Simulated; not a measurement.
Reactions of CH₆BClSi (`C[SiH2]BCl`).

Program: an electronic-structure code. Geometries: PBE0-D4/def2-TZVP. ΔE: electronic, gas phase. CBS: MP2 limit from def2 TZ/QZ plus the TZ coupled-cluster correction, frozen cores. This one scheme is used for every species, atoms too. DFT in def2-TZVPP. B3LYP here is the variant with VWN-RPA as its local correlation; programs differ in this. No spin–orbit coupling; open shells (•) take unrestricted orbitals. Spin–orbit coupling would lower the free atoms: a little for B, C, Cl, Si. Each species was taken in one conformer, which may not be the lowest.

```tsv
reaction	CCSD(T)/CBS(def2) (kJ/mol)
`C[SiH2]BCl` + H₂O → `C[SiH2]BO` + HCl	-37
`C[SiH2]BCl` + `NCF` → `C[SiH2]NCF` + `BCl`	-63
`C[SiH2]BCl` + ethylmethylamine → `CCN(C)BCl` + `C[SiH3]`	-172
`C[SiH2]BCl` → B• + C• + Cl• + 6 H• + Si•	3383
`C[SiH2]BCl` + SiH₄ → `[SiH3][SiH2]BCl` + CH₄	-16
`C[SiH2]BCl` + HCl → `ClBCl` + `C[SiH3]`	?
`C[SiH2]BCl` + H₂ → `[SiH3]BCl` + CH₄	-26
`C[SiH2]BCl` + `OC(F)(F)F` → `FC(F)(F)OBCl` + `C[SiH3]`	?
`C[SiH2]BCl` + `COCS` → `COCSC` + `[SiH3]BCl`	?
`C[SiH2]BCl` + CH₃SH → `CS[SiH2]BCl` + CH₄	-65
```

(1) Fill in the missing values. (An estimate is asked.)

Largest T1 diagnostic: 0.014, for `[SiH3][SiH2]BCl`.

Answers

(1) Computed: `C[SiH2]BCl` + HCl → `ClBCl` + `C[SiH3]`: -107.6 kJ/mol; `C[SiH2]BCl` + `OC(F)(F)F` → `FC(F)(F)OBCl` + `C[SiH3]`: -136.8 kJ/mol; `C[SiH2]BCl` + `COCS` → `COCSC` + `[SiH3]BCl`: +42.6 kJ/mol.

Wall times of runs on species here (2 to 15 atoms): PBE0-D4/def2-TZVPP single point (22 runs), 0.05 to 20 s each on 2 to 4 threads, plus one NVIDIA H100 GPU for one of the runs; PBE0-D4/def2-TZVP vibrational analysis (17 runs), 0.15 s to 3.2 min each on 2 to 4 threads. They ran on various AMD EPYC, Arm Neoverse and Intel Xeon processors (where recorded). Some hosts and some GPUs were shared with other jobs. The program was a development build.
